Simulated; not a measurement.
Geometry (Å), basis def2-TZVPD:
```xyz
3

Si     0.00296    -0.00426     0.93627
Br     1.06312    -1.61260    -0.19796
Br    -1.06430     1.61430    -0.17655
```

Output of a run of the program:

```
Functional definition: wB97X-V
integrals: 0.14 GiB planned
1196 factors; their error is unknown
integrals: 0.17 GiB planned
218 factors; integrals over basis functions are off by at most 1.4e-4 eV
mean field: 1.77 GiB planned
mean field evaluation 1: about -147945.9146 eV, gradient 1.7e1 eV
mean field evaluation 2: about -147946.3797 eV, gradient 1.9e1 eV
mean field evaluation 4: about -147947.9989 eV, gradient 6.6e-1 eV
mean field evaluation 8: about -147948.4329 eV, gradient 2.8e-1 eV
mean field evaluation 16: about -147948.4333 eV, gradient 4.1e-4 eV
mean field -147948.43333928 eV, -5437.0046421687 hartree, gradient 4.8e-5 eV, S^2 0.760055; 0 other end points of the search recorded, 0 dependent functions left out
reference -147948.43333773 eV, -5437.0046421115 hartree; 42, 41 occupied and 115, 116 virtual orbitals, 1196 factors
Total energy: -147948.43333773 eV, -5437.0046421115 hartree
```

### Question
Write an input that produces this run.

### Answer
Several could match; the one computed here: 
Input:
```yaml
crystal:
  periodic: [false, false, false]
  atoms:
    - {symbol: Si, position_ang: [0.00296417, -0.00425740, 0.93626949]}
    - {symbol: Br, position_ang: [1.06311508, -1.61260081, -0.19795821]}
    - {symbol: Br, position_ang: [-1.06430074, 1.61430377, -0.17654958]}
basis:
  gaussian:
    orbitals: def2-TZVPD
hamiltonian:
  xc: {name: wB97X-V}
total_charge: 1
magnetization: {spin_polarized: true, initial_magnetization: 1}
```

This state (charge 1, doublet) is run at the relaxed geometry of the species with charge 0 and multiplicity 3.
